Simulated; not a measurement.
Results of a calculation; reference values are marked as such.
The europium ion Eu3+, 60 electrons, occupied as [Xe] 4f5.5 6s0.5 (fractional occupations, a model configuration). Level of theory: scalar-relativistic Kohn-Sham, BP86, spin-polarised, spherical densities, finite nucleus; open shells are filled with parallel spins first (spin-orbit coupling, left out, can overturn this in heavy ions); Fermi nuclear charge, rms radius 5.1115 fm (a radial shooting solver on a logarithmic mesh with Libxc functionals).

Normalised radial functions P(r) = r R(r), r in bohr:

```
   r/bohr * 4d down, o 4f down, + 6s up (the largest magnitude, 1.38, reaches the edge; | marks zero, & curves that meet)
 0.001246                             &
 0.001451                             &
 0.001676                             &+
 0.001951                             &+
 0.002253                             &+
 0.002623                             &+
 0.003053                             &+
 0.003526                             &+
 0.004105                             &+
 0.004779                             &+
 0.005519                             &+
 0.006425                             &+
  0.00748                             &+
 0.008639                             &+
  0.01006                             &+
  0.01161                             &+
  0.01352                             &+
  0.01574                             &+
  0.01818                             &+
  0.02116                             o&
  0.02464                             &*
  0.02845                             &*
  0.03312                            +o *
  0.03856                            +o  *
  0.04453                           + o  *
  0.05184                           + o    *
  0.05987                           + o     *
   0.0697                           + o       *
  0.08115                           + |o        *
  0.09371                            +|o          *
   0.1091                             + o           *
    0.127                             |+ o           *
   0.1467                             | + o          *
   0.1708                             |  + o        *
   0.1972                             |  +   o    *
   0.2296                             | +    * o
   0.2673                             |&          o
   0.3087                       *    +|             o
   0.3593               *          +  |                o
   0.4183        *               +    |                  o
   0.4831    *                    +   |                   o
   0.5624  *                       +  |                    o
   0.6547   *                         +                    o
   0.7562      *                      |  +                o
   0.8803           *                 |     +           o
    1.017                *            |      +        o
    1.184                     *       |      +     o
    1.378                        *    |   +      o
    1.591                          * +|       o
    1.852                        +   *|     o
    2.157                   +         *   o
    2.491                +            *  o
    2.899                +            * o
    3.375                 +           *o
    3.898                   +         &
    4.538                      +      &
    5.241                         +   &
    6.101                           + &
    7.103                            +&
    8.203                             &
     9.55                             &
```

4d down: eigenvalue -169.07 eV, 1 radial node at r = 0.273 bohr, <r> = 0.650 bohr, 90 % of the charge inside 0.976 bohr. 4f down (empty): eigenvalue -35.522 eV, 0 radial nodes, <r> = 0.868 bohr, 90 % of the charge inside 1.48 bohr. 6s up: eigenvalue -23.941 eV, 5 radial nodes at r = 0.0272, 0.108, 0.280, 0.647, 1.57 bohr, <r> = 3.07 bohr, 90 % of the charge inside 4.33 bohr.

Run time: the calculation behind this needed 0.27 s of wall time on one thread of Intel Xeon Platinum 8375C. The host was shared, so the time is rough.
